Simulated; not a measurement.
A set of 12 reactions (ligand exchange), with CCSD(T)/CBS values in kJ/mol:

```
                                                                            reaction      ΔE
  `[OH][Ga]([Cl])[O][SiH3]` + `NN[SiH3]` → `NN([SiH3])[SiH3]` + `[OH][Ga]([OH])[Cl]`    43.1
                                       `C=[CH][GaH2]` + `BN` → `B[NH][GaH2]` + `C=C`   -44.7
                `CO[Si](O)([SiH3])Cl` + `O=C(O)O` → `O=C(O)O[SiH3]` + `CO[SiH](O)Cl`   -87.3
                     `[SiH3][N]([SiH3])[GeH3]` + H–F → `[F][GeH3]` + `[SiH3]N[SiH3]`   -32.1
           `BC1[SiH2][SiH2]1` + `S[CH2][GeH3]` → `BS[CH2][GeH3]` + `C1[SiH2][SiH2]1`   -48.3
         `O[SiH](F)[SiH2]Br` + `N[SiH](O)Cl` → `O[Si@H](F)N[Si@H](O)Cl` + `[SiH3]Br`   -98.5
                                  `[CH3][AlH][Se]C` + PH₃ → `C[Se]P` + `[CH3][AlH2]`   107.9
`F[SiH]([AlH2])[GeH3]` + `C=C(F)[SiH2]O` → `C=C(F)[SiH2][O][AlH2]` + `F[SiH2][GeH3]`  -188.9
                                      `C=C(S)S[SiH2]F` + HI → `F[SiH2]I` + `C=C(S)S`   -22.1
                  `O[SiH](Cl)[S][GeH2][Cl]` + HCl → `[Cl][GeH2][Cl]` + `O[SiH](S)Cl`   -11.8
                                      `[OH][AlH][I]` + `OCF` → `[OH][AlH][O]CF` + HI    17.5
                               `CC(C)=N[SiH3]` + `C=CCS` → `C=CCS[SiH3]` + `CC(C)=N`   -35.1
```

Isolated molecules relaxed with PBE0-D4/def2-TZVP; ΔE leaves out vibrations. CBS: MP2 limit from def2 TZ/QZ plus the TZ coupled-cluster correction, frozen cores. This one scheme is used for every species. Functionals use def2-TZVPP. B3LYP here is the variant with VWN-RPA as its local correlation; programs differ in this. def2 core potentials past Kr. For Br, Ga, Ge, I, Se outer-core shells are correlated without core-valence functions, which leaves a few kJ/mol of doubt a bond. Scalar relativity is left out up to krypton. One conformer a species, not always the lowest. Close contacts that the SMILES don't draw, and that count in the energies: Al···F 2.08 Å in `C=C(F)[SiH2][O][AlH2]`.

Give the mean, mean absolute and largest difference (level minus CCSD(T)/CBS, kJ/mol) for: PBE-D4, r2SCAN-D4, PBE0-D4, B3LYP-D4, ωB97X-V, ωB97M-V, B2PLYP, r2SCAN, PBE0, HF/def2-TZVPP, HF/def2-QZVPP, MP2/def2-QZVPP, SCS-MP2/def2-QZVPP, MP2/CBS(def2). (An estimate is asked.)

Computed: 
```
             level  mean  mean absolute  largest
            PBE-D4   5.4           10.6     32.2
         r2SCAN-D4  -0.6            4.1    -16.0
           PBE0-D4   4.5            7.4     24.2
          B3LYP-D4  -0.7            5.5    -14.8
           ωB97X-V  -1.2            4.6    -16.7
           ωB97M-V  -1.9            3.6    -13.6
            B2PLYP  -3.4            5.2    -20.0
            r2SCAN  -1.1            4.9    -18.7
              PBE0   2.9            9.2     26.4
     HF/def2-TZVPP  -7.4           12.9    -35.3
     HF/def2-QZVPP  -8.3           14.1    -37.3
    MP2/def2-QZVPP  -1.5            3.1     -9.0
SCS-MP2/def2-QZVPP  -3.5            4.5    -11.8
     MP2/CBS(def2)  -0.9            3.5     -7.9
```

The largest T1 diagnostic in the set is 0.014, for `O=C(O)O` (customary mark 0.02).

CCSD(T)/CBS is a level of theory with its own doubt, and the functionals carry their triple-zeta basis error, so these figures describe this set and don't rank the functionals.

Wall times of runs on species here (2 to 14 atoms): PBE-D4/def2-TZVPP single point (47 runs), 0.2 to 8 s each on 2 to 4 threads, plus one NVIDIA H100 GPU for 3 of the runs; r2SCAN-D4/def2-TZVPP single point (47 runs), 0.5 to 10 s each on 2 to 4 threads, plus one NVIDIA H100 GPU for 3 of the runs; B97M-V/def2-TZVPP single point (37 runs), 0.45 to 18 s each on 2 to 4 threads; wB97M-V/def2-TZVPP single point (47 runs), 0.55 to 23 s each on 2 to 4 threads, plus one NVIDIA H100 GPU for 3 of the runs; PBE0-D4/def2-TZVP relaxation (47 runs), 0.65 s to 2.6 min each on 2 to 4 threads, plus one NVIDIA H100 GPU for 5 of the runs; PBE0-D4/def2-TZVP vibrational analysis (37 runs), 1.2 s to 4.8 min each on 2 to 4 threads. They ran on various AMD EPYC, Arm Neoverse and Intel Xeon processors (where recorded). Some hosts and some GPUs were shared, so the times are rough. The program was a development build.
